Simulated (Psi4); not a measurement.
HF2O (SMILES F[OH+]F), charge +1, singlet, geometry from GFN2-xTB; X3LYP/aug-cc-pVDZ (Psi4).

Input for Psi4:
```
memory 2 GB

molecule {
1 1
  F    -0.02102198    1.09099780   -0.29497178
  O     0.15918872    0.00284033    0.49466221
  F    -0.05000597   -1.09574117   -0.27308818
  H    -0.63425824    0.01996772    1.15524200
}

set basis aug-cc-pvdz

energy('x3lyp')
print_variables()
```

**Question.** Predict the main parts of the log of this Psi4 run.

**Answer.** 
```
   => Loading Basis Set <=

    Name: AUG-CC-PVDZ
    Role: ORBITAL
    Keyword: BASIS

         ---------------------------------------------------------
                                   SCF
               by Justin Turney, Rob Parrish, Andy Simmonett
                          and Daniel G. A. Smith
                              RKS Reference
         ---------------------------------------------------------

  ==> Geometry <==

    Molecular point group: c1
    Full point group: C1

    Geometry (in Angstrom), charge = 1, multiplicity = 1:

       Center              X                  Y                   Z               Mass
    ------------   -----------------  -----------------  -----------------  -----------------
         F           -0.031159718663     1.091444379172    -0.263773876639    18.998403162730
         O            0.149050981337     0.003286909172     0.525860113361    15.994914619570
         F           -0.060143708663    -1.095294590828    -0.241890276639    18.998403162730
         H           -0.644395978663     0.020414299172     1.186439903361     1.007825032230

  Running in c1 symmetry.

  Rotational constants: A =      1.84754  B =      0.36507  C =      0.31322 [cm^-1]
  Rotational constants: A =  55387.74213  B =  10944.52241  C =   9390.15507 [MHz]
  Nuclear repulsion =   84.875850989675627

  Charge       = 1
  Multiplicity = 1
  Electrons    = 26
  Nalpha       = 13
  Nbeta        = 13

  ==> Algorithm <==

  SCF Algorithm Type is DF.
  DIIS enabled.
  MOM disabled.
  Fractional occupation disabled.
  Guess Type is SAD.
  Energy threshold   = 1.00e-06
  Density threshold  = 1.00e-06
  Integral threshold = 1.00e-12

  ==> Primary Basis <==

  Basis Set: AUG-CC-PVDZ
    Blend: AUG-CC-PVDZ
    Number of shells: 32
    Number of basis functions: 78
    Number of Cartesian functions: 84
    Spherical Harmonics?: true
    Max angular momentum: 2

  ==> DFT Potential <==

   => LibXC <=

    Version 7.1.2
    S. Lehtola, C. Steigemann, M. J. T. Oliveira, and M. A. L. Marques,  SoftwareX 7, 1–5 (2018) (10.1016/j.softx.2017.11.002)

   => Composite Functional: X3LYP <=

    X3LYP Hyb-GGA Exchange-Correlation Functional

    X. Xu and W. A. Goddard,  Proc. Natl. Acad. Sci. U. S. A. 101, 2673 (2004) (10.1073/pnas.0308730100)

    Deriv               =              1
    GGA                 =           TRUE
    Meta                =          FALSE

    Exchange Hybrid     =           TRUE
    MP2 Hybrid          =          FALSE

   => Exchange Functionals <=

    0.0730   Slater exchange
    0.5424         Becke 88
    0.1666   Perdew & Wang 91

   => Exact (HF) Exchange <=

    0.2180               HF

   => Correlation Functionals <=

    0.1290   Vosko, Wilk & Nusair (VWN5_RPA)
    0.8710   Lee, Yang & Parr

   => LibXC Density Thresholds  <==

    XC_HYB_GGA_XC_X3LYP:  1.00E-15

   => Molecular Quadrature <=

    Radial Scheme          =       TREUTLER
    Pruning Scheme         =           NONE
    Nuclear Scheme         =       TREUTLER

    Blocking Scheme        =         OCTREE
    BS radius alpha        =              1
    Pruning alpha          =              1
    Radial Points          =             75
    Spherical Points       =            302
    Total Points           =          88716
    Total Blocks           =            709
    Max Points             =            256
    Max Functions          =             78
    Weights Tolerance      =       1.00E-15

   => Loading Basis Set <=

    Name: (AUG-CC-PVDZ AUX)
    Role: JKFIT
    Keyword: DF_BASIS_SCF

  ==> Integral Setup <==

  SCF_SUBTYPE=INCORE selected. In-core MEM_DF algorithm will be used.
  Using in-core AOs.

  ==> MemDFJK: Density-Fitted J/K Matrices <==

    J tasked:                   Yes
    K tasked:                   Yes
    wK tasked:                   No
    Algorithm:                 Core
    Schwarz Cutoff:           1E-12
    Mask sparsity (%):       0.0000
    Fitting Condition:        1E-10

   => Auxiliary Basis Set <=

  Basis Set: (AUG-CC-PVDZ AUX)
    Blend: AUG-CC-PVDZ-JKFIT
    Number of shells: 96
    Number of basis functions: 290
    Number of Cartesian functions: 338
    Spherical Harmonics?: true
    Max angular momentum: 3

  Minimum eigenvalue in the overlap matrix is 9.3577493458E-04.
  Reciprocal condition number of the overlap matrix is 1.4763015153E-04.
    Using symmetric orthogonalization.

  ==> Pre-Iterations <==

  SCF Guess: Superposition of Atomic Densities via on-the-fly atomic UHF (no occupation information).

   -------------------------
    Irrep   Nso     Nmo
   -------------------------
     A         78      78
   -------------------------
    Total      78      78
   -------------------------

  ==> Iterations <==

                           Total Energy        Delta E     RMS |[F,P]|

   @DF-RKS iter SAD:  -275.09080102956449   -2.75091e+02   0.00000e+00
   @DF-RKS iter   1:  -274.73614732625583    3.54654e-01   5.15522e-03 DIIS/ADIIS
   @DF-RKS iter   2:  -274.61743606676737    1.18711e-01   9.46189e-03 DIIS/ADIIS
   @DF-RKS iter   3:  -274.79305047993893   -1.75614e-01   1.28340e-03 DIIS/ADIIS
   @DF-RKS iter   4:  -274.79597241365656   -2.92193e-03   2.66470e-04 DIIS/ADIIS
   @DF-RKS iter   5:  -274.79609964871474   -1.27235e-04   6.52476e-05 DIIS
   @DF-RKS iter   6:  -274.79610867487651   -9.02616e-06   3.62758e-06 DIIS
   @DF-RKS iter   7:  -274.79610872338003   -4.85035e-08   6.64532e-07 DIIS
  Energy and wave function converged.

  ==> Post-Iterations <==

   Electrons on quadrature grid:
      Ntotal   =   25.9999889817 ; deviation = -1.102e-05

    Orbital Energies [Eh]
    ---------------------

    Doubly Occupied:

[...]
      13A     -0.731443

    Virtual:

[...]
    Final Occupation by Irrep:
              A
    DOCC [    13 ]
    NA   [    13 ]
    NB   [    13 ]

  @DF-RKS Final Energy:  -274.79610872338003

   => Energetics <=

    Nuclear Repulsion Energy =             84.8758509896756266
    One-Electron Energy =                -540.8272626161094649
    Two-Electron Energy =                 204.2675831177398607
    DFT Exchange-Correlation Energy =     -23.1122802146860842
    Empirical Dispersion Energy =           0.0000000000000000
    VV10 Nonlocal Energy =                  0.0000000000000000
    Total Energy =                       -274.7961087233800299

Computation Completed

Properties will be evaluated at   0.000000,   0.000000,   0.000000 [a0]

Properties computed using the SCF density matrix

 Multipole Moments:

 ------------------------------------------------------------------------------------
     Multipole            Electronic (a.u.)      Nuclear  (a.u.)        Total (a.u.)
 ------------------------------------------------------------------------------------

 L = 1.  Multiply by 2.5417464519 to convert [e a0] to [Debye]
 Dipole X            :         -0.0551881           -0.5172539           -0.5724420
 Dipole Y            :         -0.0038804            0.0227857            0.0189053
 Dipole Z            :         -0.4608512            1.5917984            1.1309471
 Magnitude           :                                                    1.2677100

 ------------------------------------------------------------------------------------

  Variable Map:
  ----------------------------------------------------------------------------
[...]
  Array Variable Map:
  ----------------------------------------------------------------------------
[...]
[...]
```
